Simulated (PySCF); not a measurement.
Br₂Zn, triplet, at a GFN2-xTB geometry (such geometries of metal compounds can be far from the true shape) (a higher spin typed on purpose: for a closed-shell molecule this is an excited state).

Input for PySCF:
```python
from pyscf import gto, scf, dft

mol = gto.M(
    atom='''
Zn   -0.65103938   -0.87546759   -1.10303552
Br    0.14629806    1.61838306   -0.43563739
Br    0.41173569   -0.86798227    1.38109641
''',
    basis='3-21g',
    spin=2,
    verbose=3,
)

mf = dft.UKS(mol)
mf.xc = 'm062x'
mf.kernel()
```

Q: Give the nuclear repulsion energy of this geometry, which depends on neither the functional nor the basis.

A: 621.0207 Eh

Q: Estimate the Mulliken (on the basis functions themselves) charges in atom order that M062X/3-21G returns for this input.

A: Zn1 0.37, Br2 -0.18, Br3 -0.18

These charges belong to the state on which the SCF converged, which isn't shown to be the lowest.
